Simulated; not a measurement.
A set of 12 reactions (ligand exchange), with CCSD(T)/CBS values in kJ/mol:

```json
{"reaction": "`[SiH3]N([SiH3])[SiH2]Cl` + HI → `Cl[SiH2]I` + `[SiH3]N[SiH3]`", "ΔE": "-10.2"}
{"reaction": "`F[SiH2]N[SiH2]Cl` + HCl → `Cl[SiH2]N[SiH2]Cl` + H–F", "ΔE": "41.2"}
{"reaction": "`C=C(O)[SiH2]P` + `N=C=O` → `O=C=NP` + `C=C(O)[SiH3]`", "ΔE": "43.5"}
{"reaction": "`CN[SiH](Cl)Cl` + CH₃SH → `CS[SiH](Cl)Cl` + CH₃NH₂", "ΔE": "5.4"}
{"reaction": "`FC[O][GaH][F]` + `CC(C)N` → `CC(C)[NH][GaH][F]` + `OCF`", "ΔE": "13.8"}
{"reaction": "`O[Si](F)([SiH3])[SiH3]` + `[OH][Ga]([OH])[Br]` → `[OH][Ga]([Br])[O][SiH3]` + `O[SiH](F)[SiH3]`", "ΔE": "-106.6"}
{"reaction": "`C[S][In]([CH3])[F]` + `O[SiH3]` → `[CH3][In]([F])[O][SiH3]` + CH₃SH", "ΔE": "31.2"}
{"reaction": "`[F][Al]([Cl])[O][SiH3]` + H₂S → `[F][Al]([SH])[O][SiH3]` + HCl", "ΔE": "44.8"}
{"reaction": "`[NH2][In]([OH])[O][SiH3]` + NH₃ → `[NH2][In]([NH2])[OH]` + `O[SiH3]`", "ΔE": "45.3"}
{"reaction": "`C#C[O][In]([CH3])[F]` + `O[Si](O)(O)O` → `[CH3][In]([F])[O][Si](O)(O)O` + `C#CO`", "ΔE": "-25.9"}
{"reaction": "`N[Si]1(Cl)CN1` + H–F → `N[Si]1(F)CN1` + HCl", "ΔE": "-37.9"}
{"reaction": "`Cl[Si](Cl)(Cl)[GeH2][Si](Cl)(Cl)Cl` + CH₃OH → `CO[Si](Cl)(Cl)Cl` + `Cl[Si](Cl)(Cl)[GeH3]`", "ΔE": "-90.2"}
```

Gas-phase electronic energies from the program, PBE0-D4/def2-TZVP geometries. CBS: MP2 limit from def2 TZ/QZ plus the TZ coupled-cluster correction, frozen cores. This one scheme is used for every species. DFT in def2-TZVPP. B3LYP here is the variant with VWN-RPA as its local correlation; programs differ in this. Elements past krypton have def2 core potentials. For Br, Ga, Ge, I, In outer-core shells are correlated without core-valence functions, which leaves a few kJ/mol of doubt a bond. Scalar relativity is left out up to krypton. One conformer a species, not always the lowest. Close contacts that the SMILES don't draw, and that count in the energies: Ga···F 2.19 Å in `FC[O][GaH][F]`; O···In 2.38 Å in `[CH3][In]([F])[O][Si](O)(O)O`.

Q: Give the mean, mean absolute and largest difference (level minus CCSD(T)/CBS, kJ/mol) for: r2SCAN-D4, PBE0-D4, B3LYP-D4, PBE, r2SCAN, HF/def2-TZVPP, SCS-MP2/def2-TZVPP, CCSD/def2-TZVPP, CCSD(T)/def2-TZVPP, HF/def2-QZVPP, MP2/def2-QZVPP, SCS-MP2/def2-QZVPP, HF/CBS(def2), MP2/CBS(def2). (Estimate.)

A: the program gave:
| level | mean | mean absolute | largest |
| --- | --- | --- | --- |
| r2SCAN-D4 | 2.7 | 4.1 | 10.2 |
| PBE0-D4 | 3.5 | 7.4 | 20.1 |
| B3LYP-D4 | 2.3 | 4.2 | 17.4 |
| PBE | 3.8 | 9.4 | 31.1 |
| r2SCAN | 2.2 | 4.7 | 9.8 |
| HF/def2-TZVPP | -2.4 | 16.9 | -33.3 |
| SCS-MP2/def2-TZVPP | -0.8 | 5.7 | -15.0 |
| CCSD/def2-TZVPP | 0.5 | 5.2 | -8.1 |
| CCSD(T)/def2-TZVPP | 1.2 | 3.2 | 8.9 |
| HF/def2-QZVPP | -2.8 | 18.3 | -36.2 |
| MP2/def2-QZVPP | -0.7 | 2.6 | -9.4 |
| SCS-MP2/def2-QZVPP | -1.5 | 4.5 | -14.3 |
| HF/CBS(def2) | -2.9 | 18.5 | -36.7 |
| MP2/CBS(def2) | -1.1 | 3.3 | -7.6 |

The largest T1 diagnostic in the set is 0.018, for `N=C=O` (customary mark 0.02).

CCSD(T)/CBS is a level of theory with its own doubt, and the functionals carry their triple-zeta basis error, so these figures describe this set and don't rank the functionals.

Wall times of runs on species here (2 to 15 atoms): PBE0-D4/def2-TZVPP single point (43 runs), 0.15 to 12 s each on 2 to 4 threads, plus one NVIDIA H100 GPU for 3 of the runs; r2SCAN-D4/def2-TZVPP single point (43 runs), 0.45 to 18 s each on 2 to 4 threads, plus one NVIDIA H100 GPU for 3 of the runs; CCSD(T)/def2-QZVPP single point (11 runs), 0.75 to 87 s each on 2 to 4 threads, plus one NVIDIA H100 GPU for 2 of the runs; MP2/def2-QZVPP single point (32 runs), 3.9 to 57 s each on 2 to 4 threads, plus one NVIDIA H100 GPU for 6 of the runs; PBE0-D4/def2-TZVP relaxation (43 runs), 0.6 s to 7.6 min each on 2 to 4 threads, plus one NVIDIA H100 GPU for 5 of the runs; PBE0-D4/def2-TZVP vibrational analysis (42 runs), 1.2 s to 8.4 min each on 2 to 4 threads, plus one NVIDIA H100 GPU for 4 of the runs. They ran on various AMD EPYC, Arm Neoverse and Intel Xeon processors (where recorded). Some hosts and some GPUs were shared, and the program was a development build.
